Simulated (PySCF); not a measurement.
## Dipole moment and polarisability of Hg(vinyl)2

Hg(vinyl)2, C4H6Hg (singlet state).
Geometry (PBE0-D3(BJ)/def2-SVP, Å), atoms numbered from 1 in this order:
```
atom  x, y, z in Å
Hg1   -0.296   -0.070    0.002
C2    -0.281   -0.064    2.080
C3     0.482   -0.861    2.836
H4    -0.946    0.639    2.601
H5     1.178   -1.595    2.412
H6     0.450   -0.822    3.933
C7    -0.310   -0.074   -2.076
C8     0.016    0.976   -2.839
H9    -0.611   -0.997   -2.591
H10    0.329    1.940   -2.421
H11   -0.012    0.926   -3.936
```

Level: CAM-B3LYP/def2-SVPD (PySCF), static field, nuclei fixed, core orbitals frozen in the response. The polarisability tensor in these axes (au):

```
x    59.54  -2.74   4.51
y    -2.74  70.26 -17.51
z     4.51 -17.51 120.64
```

**Question.** What are the eigenvalues, a third of the trace, and Δα (Δα² = ½Σ(αi − αj)² over the three pairs)?

**Answer.** Principal values 58.88, 65.04 and 126.52 au; mean 83.48 au = 12.37 Å³ = 13.76 × 10⁻⁴⁰ C²·m²/J; Δα = 64.78 au (78 % of the mean).

**Question.** What is the dipole moment?

**Answer.** 0.09 D at this geometry.

**Question.** Give the principal axes and the span of the nuclei along them.

**Answer.** Largest value along (0.08, -0.30, 0.95), where the nuclei span 8.04 Å; middle along (-0.21, 0.93, 0.31), 3.19 Å; least along (0.97, 0.22, -0.01), 1.57 Å. The response follows the extents in order.

**Question.** Find the Langevin capture rate constant for NO+ (29.998 u) meeting this molecule (256.018 u), k = 2.342 × 10⁻⁹ cm³/s × √(α in Å³ / reduced mass in u).

**Answer.** The reduced mass is 26.85 u, so k = 1.59 × 10⁻⁹ cm³/s.

**Question.** Sum over states: ᾱ = Σ f/ω², ω in Eh. What share falls to these 10 lowest TDDFT singlets (eV, f)? 5.33, 0.0021; 5.59, 0.0013; 6.33, 0.2229; 6.36, 0.0124; 6.59, 0.2198; 6.59, 0.0051; 6.71, 0.0177; 7.05, 0.0629; 7.29, 0.4078; 7.35, 0.0519.

**Answer.** They add up to 15.90 au, 19.0 % of the 83.48 au; the largest single term is 5.68 au, from the state at 7.29 eV. Terms in order: 0.05, 0.03, 4.12, 0.23, 3.75, 0.09, 0.29, 0.94, 5.68, 0.71 au. Higher excitations give the rest. The strengths listed sum to 1.004.

**Question.** Rayleigh depolarisation ratio (linearly polarised light, static tensor)?

**Answer.** ρ = 3Δα²/(45ᾱ² + 4Δα²) = 12591.2/(313608 + 16788.2) = 0.0381.

**Question.** What would n − 1 = 2πNα be for an ideal gas of these molecules at 350 K and 1 atm, electronic part alone?

**Answer.** N = p/kT = 2.0968 × 10¹⁹ cm⁻³, so n − 1 = 2π × N × 12.37 × 10⁻²⁴ cm³ = 1630 × 10⁻⁶ at long wavelengths.

Geometry: PBE0-D3(BJ)/def2-SVP; no solvent, vibrations or thermal averaging. Atoms past krypton carry effective core potentials; spin–orbit coupling is left out.

These values come from a run that also computed excited states and ΔSCF ions. Hardware: one thread, x86-64 server, no GPU, shared host. Cost: 46 s (grids of density and orbitals included).
